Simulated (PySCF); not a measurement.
A PySCF script (with the pyscf-properties extension) for the NMR shieldings of SMILES C=C[P@+]1([B-](F)(F)F)C[C@@H](C)C1, C6H11BF3P, on a GFN2-xTB geometry:

```python
import basis_set_exchange as bse
import numpy as np
from pyscf import gto, dft
from pyscf.prop import nmr

atoms = """
C     3.156070   -0.524731   -0.809358
C     1.843423   -0.689414   -0.871263
P     0.711867    0.247568    0.189331
B     1.298446    1.689435    1.666471
F     2.631898    1.848990    1.561774
F     0.571945    2.770031    1.304314
F     0.889197    1.111998    2.817123
C    -0.591424   -0.983047    0.669829
C    -1.454816   -0.611148   -0.555417
C    -2.932487   -0.428078   -0.258225
C    -0.705851    0.688048   -0.923534
H     3.600721    0.175915   -0.121264
H     3.831751   -1.080273   -1.440665
H     1.385947   -1.390507   -1.559243
H    -0.269639   -2.020552    0.741347
H    -1.057645   -0.687735    1.610449
H    -1.337218   -1.356451   -1.346068
H    -3.459919   -0.094593   -1.149357
H    -3.371691   -1.367017    0.071623
H    -3.072351    0.313774    0.524716
H    -1.211661    1.578330   -0.548267
H    -0.466974    0.828843   -1.975948
"""
names = dict.fromkeys(["C", "P", "B", "F", "H"], "pcSseg-1")
basis = {el: gto.basis.parse(bse.get_basis(n, elements=[el], fmt="nwchem")) for el, n in names.items()}
mol = gto.M(atom=atoms, basis=basis, charge=0, verbose=0)
mf = dft.RKS(mol, xc="PBE0")
mf.grids.level = 2
mf.grids.alignment = dft.numint.BLKSIZE   # the property module wants whole blocks of grid points
mf.conv_tol = 1e-9
mf.kernel()

calc = nmr.RKS(mf)   # GIAO
C = mf.mo_coeff
Co = C[:, mf.mo_occ > 0]
resp = mf.gen_response(singlet=True, hermi=2)
def vind(x):   # induced exchange potential for any number of trial vectors
    d = np.einsum("pi,xij,qj->xpq", C, 2 * x.reshape(-1, C.shape[1], Co.shape[1]), Co, optimize=True)
    return np.einsum("xpq,pi,qj->xij", resp(d - d.transpose(0, 2, 1)), C, Co, optimize=True).ravel()
mo1, _ = nmr.rhf.solve_mo1(calc, with_cphf=vind)
sigma = calc.kernel(mo1)
for i, s in enumerate(sigma):   # ppm
    w = np.linalg.eigvalsh((s + s.T) / 2)
    print("%2d %-2s iso %8.1f  s11 %8.1f  s22 %8.1f  s33 %8.1f" % (i, mol.atom_pure_symbol(i), w.mean(), *w))
```

Task: Give the expected output.

Result: 
```
 0 C  iso     39.3  s11    -84.5  s22     35.1  s33    167.5
 1 C  iso     49.8  s11    -62.4  s22     57.2  s33    154.4
 2 P  iso    351.9  s11    297.3  s22    377.8  s33    380.5
 3 B  iso    100.4  s11     88.8  s22    104.3  s33    108.1
 4 F  iso    316.5  s11    256.9  s22    313.6  s33    378.9
 5 F  iso    304.0  s11    252.8  s22    294.3  s33    364.8
 6 F  iso    304.5  s11    254.8  s22    295.2  s33    363.6
 7 C  iso    155.6  s11    141.8  s22    146.8  s33    178.1
 8 C  iso    155.6  s11    136.4  s22    161.8  s33    168.5
 9 C  iso    160.0  s11    146.6  s22    147.6  s33    185.7
10 C  iso    155.4  s11    141.8  s22    146.8  s33    177.7
11 H  iso     24.7  s11     22.1  s22     22.4  s33     29.7
12 H  iso     25.0  s11     22.0  s22     24.3  s33     28.8
13 H  iso     24.9  s11     22.6  s22     23.2  s33     28.9
14 H  iso     29.7  s11     26.6  s22     27.0  s33     35.4
15 H  iso     29.4  s11     26.1  s22     29.4  s33     32.7
16 H  iso     28.8  s11     24.8  s22     28.9  s33     32.6
17 H  iso     30.4  s11     26.1  s22     27.5  s33     37.8
18 H  iso     30.4  s11     26.1  s22     27.5  s33     37.8
19 H  iso     30.5  s11     26.6  s22     30.3  s33     34.7
20 H  iso     29.4  s11     26.1  s22     29.4  s33     32.7
21 H  iso     29.7  s11     26.6  s22     27.0  s33     35.5
```

These numbers come from an equivalent density-fitted implementation of the same equations, which agrees with the script to about 0.01 ppm for H and up to a few tenths of a ppm for heavy atoms, so last digits may differ.

Size and cost of the density-fitted run: 249 basis functions, roughly 2.6 core-minutes.
